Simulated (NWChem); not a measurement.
System: CH7AlO2; SMILES of its parts CO.[OH][AlH2]

```xyz
11

Al    -0.5806    -1.0062    -0.0315
H     -1.2071    -1.4065    -1.4500
H     -1.4509    -1.2203     1.2970
O      1.1519    -1.1189     0.1020
H      1.6681    -1.6581    -0.4987
C      0.5276     1.8295    -0.0527
O     -0.6228     0.9867     0.0283
H      0.3725     2.6115    -0.8104
H      1.3589     1.1689    -0.3260
H      0.7419     2.2821     0.9263
H     -1.3335     1.3846     0.5442
```
Atoms are numbered in this order, from 1.

Program: NWChem. Geometry: optimised at PBE0/def2-SVP. Level TPSS/def2-SVPD: energy and gradient; each run changes one setting, and changes count from the defaults (medium grid, exact Coulomb integrals, symmetry on).

Q: Which setting moves the energy most, and by about how much (Coulomb fitting, Weigend set; defaults; symmetry off; extra-fine grid)?

A: Coulomb fitting, Weigend set, by about 300 μHa.
```tsv
setting	size of the energy change (μHa)	largest change of a gradient component (μHa/bohr)	time, defaults = 1 (rough)
defaults	< 10	< 30	about 1
symmetry off	< 10	other frame	about 1
extra-fine grid	< 10	80	about 1
Coulomb fitting, Weigend set	300	90	0.2
```
